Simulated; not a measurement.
Species: Pd+. Configuration: [Kr] 4d9 (the NIST ground configuration).

Calculated with a radial shooting solver on a logarithmic mesh with Libxc functionals: Dirac Kohn-Sham, PBE, spin-unpolarised, spherical densities, finite nucleus; open shells are shared between the two j in proportion to 2j + 1; Fermi nuclear charge, rms radius 4.5318 fm.

Energy parts (eV):
total: -137322.490
kinetic: 143428.444
electron-nucleus: -332373.584
Hartree: 55538.321
exchange-correlation: -3915.671

Orbitals (lengths in bohr, moments of r in powers of bohr):
orbital	occ.	eigenvalue (eV)	<1/r>	<r^2>	<r^4>
1s1/2	2	-24162.94	48.24	0.001371	4.883e-06
2s1/2	2	-3536.660	11.09	0.02250	0.0008736
2p1/2	2	-3281.306	11.07	0.01685	0.0005711
2p3/2	4	-3121.906	10.43	0.01818	0.0006544
3s1/2	2	-646.9588	3.863	0.1645	0.04161
3p1/2	2	-546.1669	3.767	0.1603	0.04155
3p3/2	4	-518.3846	3.612	0.1696	0.04635
3d3/2	4	-339.9364	3.444	0.1510	0.04303
3d5/2	6	-334.3973	3.404	0.1538	0.04456
4s1/2	2	-96.6239	1.463	1.014	1.555
4p1/2	2	-65.5029	1.339	1.192	2.257
4p3/2	4	-61.0500	1.290	1.267	2.559
4d3/2	3.6	-14.9036	0.9385	2.570	13.92
4d5/2	5.4	-14.4241	0.9243	2.652	14.91

The highest occupied level is 4d5/2 at -14.424 eV. The electron density at the nucleus is 1.328e+05 e/bohr^3.

The run behind this took 0.13 s of wall time on one thread (processor not recorded).
